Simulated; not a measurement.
Abstraction of Br: CHBr2Cl + CBrCl2 → CHBrCl + CBr2Cl2

Species: CHBr2Cl (chlorodibromomethane) `ClC(Br)Br`, singlet; CBrCl2 `Cl[C](Cl)Br`, doublet; CHBrCl `Cl[CH]Br`, doublet; CBr2Cl2 (dibromodichloromethane) `ClC(Cl)(Br)Br`, singlet. A radical takes Br: the energy is the difference in strength between two C–Br bonds in different surroundings.

Shapes, held fixed at every level: PBE0-D4/def2-TZVP. Programs: an electronic-structure code. The zero-point and thermal change to 298 K, harmonic and unscaled (PBE0-D4/def2-TZVP), is -4.1 kJ/mol.

| level | kind | ΔH(298 K) (kJ/mol) | less CCSD(T)/def2-TZVPP | core time (sum over the molecules) |
| --- | --- | --- | --- | --- |
| PBE-D4/def2-TZVPP | GGA | +29.9 | +2.6 | 30 s |
| BHLYP-D4/def2-TZVPP | global hybrid | +31.5 | +4.2 | 48 s |
| wB97X-V/def2-TZVPP | range-separated hybrid | +29.9 | +2.6 | 1.8 min |
| B2PLYP/def2-TZVPP | double hybrid | +30.6 | +3.3 | 67 s |
| CCSD(T)/def2-SVP | coupled cluster or CI | +24.5 | -2.8 | 57 s |
| CCSD/def2-TZVPP | coupled cluster or CI | +29.3 | +2.0 | – |
| CCSD(T)/def2-TZVPP | coupled cluster or CI | +27.3 | 0.0 | 16 min |

The highest level, CCSD(T)/def2-TZVPP, gives ΔH(298 K) = +27.3 kJ/mol; the levels span +24.5 to +31.5. The column of differences is taken from that level and isn't an error. No measured value is set beside it here. Open shells run unrestricted unless RO is named. Relativity is left out for Br unless named. Correlated rows may include outer-core shells of Br, which these sets cover unevenly. Core time is wall time times threads, on shared x86 and Arm servers, and rough.

Run times: 28 timed runs behind this (inputs of 4 to 5 atoms) needed 1.9 s to 2.1 min of wall time each (median 5.5 s), on 2 to 4 threads of Arm Neoverse V1 (where recorded). Among them: PBE-D4/def2-TZVPP single point (4 runs), 1.9 to 2.8 s each; PBE0-D4/def2-TZVP vibrational analysis (4 runs), 47 to 70 s each. Each time covers all that its run computed. Some hosts were shared, so the times are rough. The program was a development build.
